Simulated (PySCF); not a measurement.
C₆H₁₁PSe.
Z-matrix (Å and degrees, PBE0-D3(BJ)/def2-SVP geometry), rows numbered from 1:
```
Se
P   1  2.0853
C   2  1.8440  1  120.59
C   3  1.5458  2  103.97  1   160.63
C   4  1.5426  3  108.35  2     4.40
C   5  1.5430  4  110.65  3    70.46
C   6  1.5460  5  108.45  4   -71.41
C   5  1.5312  4  105.24  3   -42.90
H   3  1.0995  2  109.08  1   -77.24
H   3  1.0990  2  108.44  1    39.46
H   4  1.1008  3  109.84  2  -114.74
H   4  1.1002  3  111.82  2   126.78
H   5  1.1005  4  110.99  3  -165.86
H   6  1.1005  5  110.68  4    51.42
H   6  1.1004  5  109.29  4   168.78
H   7  1.0991  2  109.20  1    76.12
H   7  1.0992  2  108.46  1   -40.62
H   8  1.0994  2  111.31  1    61.59
H   8  1.0998  2  111.32  1   -60.93
```

All values: PBE0/pcSseg-1 (PySCF, non-relativistic), on one gas-phase PBE0-D3(BJ)/def2-SVP geometry that isn't relaxed in the solvent. The solvent is an IEF-PCM continuum (cavity from Bondi-type radii × 1.2). Only the electrostatic response of the medium enters. Spin–orbit coupling is left out although an atom past zinc is present.

Gas phase at PBE0/pcSseg-1: HOMO -5.94 eV, LUMO 0.44 eV, dipole 5.18 D.

Question: What does the continuum do to the energy, the frontier levels and the dipole at PBE0/pcSseg-1 in benzene and chloroform?

Answer: 
```
   solvent      ε  E(solvent) − E(gas) (kcal/mol)  polarisation term (kcal/mol)  distortion of the solute (kcal/mol)  HOMO (eV)  LUMO (eV)  dipole (D)
   benzene  2.271                           -3.84                         -4.32                                 0.48      -6.13       0.57        6.21
chloroform  4.711                           -6.09                         -7.32                                 1.23      -6.26       0.59        6.84
```

The polarisation term is half the interaction of the solute with the surface charges that it induces; the rest is the cost of distorting the solute's density. The sum is the electrostatic part of solvation alone. From benzene to chloroform the lowering changes by a factor 1.59, Onsager's factor (ε − 1)/(2ε + 1) by 1.55 and ε itself by 2.1.

Question: Which radius a makes the point-dipole formula ΔE = −[(ε − 1)/(2ε + 1)]·μ²/a³ give the value in chloroform, with the gas-phase dipole?

Answer: μ = 2.039 au and |ΔE| = 0.00970 Eh give a = 2.83 Å; the farthest nucleus lies 3.51 Å from the centroid of the nuclei, so such a sphere wouldn't even hold the nuclei. The formula assumes a rigid point dipole at the centre of a sphere.

Question: Which Mulliken charges (PBE0/pcSseg-1) respond most in benzene (means over atoms taken as equivalent)?

Answer: 
```tsv
atoms	environment	gas (e)	solvent (e)	change
Se1	selenium bonded to P	-0.440	-0.513	-0.073
P2	phosphorus bonded to 3 C and Se	+0.390	+0.412	+0.022
H9/H16	methylene hydrogen	+0.163	+0.170	+0.007
H18/H19	methylene hydrogen	+0.160	+0.167	+0.007
H13	methine hydrogen	+0.123	+0.128	+0.005
H12/H14	methylene hydrogen	+0.131	+0.136	+0.005
```

Question: Which Mayer bond orders change most in benzene?

Answer: 
| bond | length (Å) | gas | solvent | change |
| --- | --- | --- | --- | --- |
| Se1–P2 | 2.085 | 1.619 | 1.550 | -0.069 |
| C8–P2 | 1.844 | 0.857 | 0.868 | +0.011 |
| P2–C3 | 1.844 | 0.910 | 0.920 | +0.010 |
| C7–P2 | 1.843 | 0.910 | 0.920 | +0.010 |
| C3–H9 | 1.099 | 0.934 | 0.930 | -0.004 |
| C7–H16 | 1.099 | 0.934 | 0.931 | -0.003 |
| C8–H18 | 1.099 | 0.944 | 0.941 | -0.003 |
| C8–H19 | 1.100 | 0.944 | 0.941 | -0.003 |

Cost: 3 timed runs behind this (PBE0/pcSseg-1 NMR shielding; inputs of 19 atoms) needed 44 to 49 s of wall time each, on one thread of Arm Neoverse V1. The hosts were shared with other jobs, which can slow a run.
